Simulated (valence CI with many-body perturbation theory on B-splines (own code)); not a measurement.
Values are calculated unless marked as measured or tabulated.
## Run record, Ts112+

Method: configuration interaction combined with many-body perturbation theory (CI+MBPT): three valence electrons over a frozen Dirac-Fock core [He], radial functions for each j: 6 s, 6 p, 5 d, 3 f, 1 g, with the one-electron correlation potential Σ1 (screened to all orders), the two-electron term Σ2, the three-electron term Σ3, Breit, model QED; selected single and double excitations, second order for the rest, scaled by the run's own slope (own B-spline code, finite nucleus).

Command, and the settings that its task file holds:

```sh
python run_cv.py task.json out
```

```
atom Ts  Z=117  mass_number=294  rms_radius_fm=6.1289
core [He]
valence 2s2 2p1
avg = 1
basis = S
breit = 1
cap = 10000
capref = 1200
cscale = 1
de = 0.0
dress = 0
eps = 2e-08
extrap = 1
h = 0.27
hh = 1
l2 = 3
lcore = 6
maxit = 60
n2 = 5
natural = 1
nlev = 20
nno = [3, 3, 3, 2, 1]
nroot = 26
nsp = [3, 3, 2, 1, 0]
pt2 = 1
qed = 1
rpa = 1
s1 = 1
s2 = 3
s3 = 1
screen = 1
tol = 2e-05
whole = 1
```

It took 3.1 s on 1 thread of Arm Neoverse V2, with other jobs on the host.

Log. The first blocks belong to the next ion, which gives the ionisation energy. Fields: 2J, parity (1 odd), roots, reference size, generating configurations, candidates as configurations/state functions, variational space P, stored matrix elements, Davidson steps; e2 is the range of second-order energies in hartree. The first line gives the box (bohr), its intervals, the orbitals and the steps of their self-consistent field. Window is the range of levels sought, series limit the energy at which the first omitted orbital would enter, core excitation an estimate of the first excitation out of the core, left out the lowest levels not solved, and shifts from estimates the range by which levels moved from their first estimate, all in cm⁻¹.

```
rmax 0.5 intervals 50 orbitals 36 references ['2s2 2p', '2s 2p2', '2p3'] scf 2 t 0.2
2J=0 par=0 roots 2 ref 15 generators 2 cand 92/92 P 107/107 nnz 0 it 0
   second order: generators 2 cand 0/0 e2 -0.00000 -0.00000
2J=0 par=1 roots 2 ref 11 generators 3 cand 73/73 P 84/84 nnz 0 it 0
   second order: generators 3 cand 0/0 e2 -0.00000 -0.00000
2J=2 par=1 roots 2 ref 28 generators 2 cand 188/188 P 215/215 nnz 0 it 0
2J=2 par=1 roots 2 ref 28 generators 2 cand 1/1 P 216/216 nnz 0 it 0
   second order: generators 2 cand 0/0 e2 -0.00000 -0.00000
reference levels 291, estimated 99, window 289919099 1/cm; series limit 423683240, core excitation 1404766762
2J=1 par=1 roots 7 ref 32 generators 6 cand 167/224 P 1417/2074 nnz 0 it 4
2J=1 par=1 roots 7 ref 32 generators 6 cand 118/142 P 1440/2113 nnz 0 it 4
   second order: generators 9 cand 240/294 e2 -0.00000 -0.00000
2J=1 par=0 roots 8 ref 34 generators 7 cand 172/219 P 1402/2077 nnz 0 it 4
2J=1 par=0 roots 8 ref 34 generators 7 cand 129/146 P 1420/2106 nnz 0 it 4
   second order: generators 10 cand 131/143 e2 -0.00000 -0.00000
2J=3 par=1 roots 5 ref 47 generators 6 cand 464/891 P 1471/2894 nnz 1.1e+06 it 4
2J=3 par=1 roots 5 ref 47 generators 7 cand 443/877 P 1497/2948 nnz 1.1e+06 it 3
   second order: generators 9 cand 586/1278 e2 -0.00000 -0.00000
2J=3 par=0 roots 5 ref 45 generators 6 cand 586/1165 P 1447/2883 nnz 1.1e+06 it 4
2J=3 par=0 roots 5 ref 45 generators 6 cand 415/827 P 1499/3009 nnz 1.2e+06 it 3
   second order: generators 7 cand 363/701 e2 -0.00000 -0.00000
2J=5 par=0 roots 3 ref 39 generators 3 cand 400/896 P 1401/3057 nnz 1.3e+06 it 4
2J=5 par=0 roots 3 ref 39 generators 4 cand 380/935 P 1417/3094 nnz 1.3e+06 it 3
   second order: generators 6 cand 364/898 e2 -0.00000 -0.00000
2J=5 par=1 roots 2 ref 36 generators 2 cand 397/901 P 1362/3022 nnz 1.3e+06 it 4
2J=5 par=1 roots 2 ref 36 generators 3 cand 366/873 P 1393/3096 nnz 1.4e+06 it 3
   second order: generators 4 cand 335/799 e2 -0.00000 -0.00000
left out: unestimated 444537814, estimated 325023541, shifts from estimates -0 to 4
operators 0.1
```

The Davidson iterations converged. The settings are bad on purpose, so the numbers may not be properties of the ion.

The last digits are not significant, and no measured levels were compared; by estimate large intervals hold to a few tenths of a per cent, small ones and those within an open d or f shell to about a per cent. The start configuration was taken from a lighter ion of the sequence.

- Valence energy: -6794.45 hartree
- Ionisation energy: 60758 eV
- Reference configurations for the orbitals: 2s2 2p, 2s 2p2, 2p3
- Radial orbitals: 36
- Box radius: 0.5165 bohr
- Largest variational space: 3096
- Lowest levels: (2s^2 2p1/2) J=1/2 0, (2s 2p1/2^2) J=1/2 425, (2s^2 2p3/2) J=3/2 14768, (2s 2p1/2 2p3/2) J=3/2 [a] 14975, (2s 2p1/2 2p3/2) J=5/2 15003, (2s 2p1/2 2p3/2) J=3/2 [b] 15172, (2s 2p1/2 2p3/2) J=1/2 15180, (2p1/2^2 2p3/2) J=3/2 15597, (2s 2p3/2^2) J=5/2 29797, (2s 2p3/2^2) J=1/2 30020, (2s 2p3/2^2) J=3/2 30024, (2p1/2 2p3/2^2) J=3/2 30248, (2p1/2 2p3/2^2) J=5/2 30255, (2p1/2 2p3/2^2) J=1/2 30385 eV

Levels are named by their leading jj configuration (3d3/2^4 stands for four electrons in 3d with j = 3/2), which in mixed levels can hold well under half, so a name can repeat and another be missing. Letters in brackets count levels of one name in rising energy.
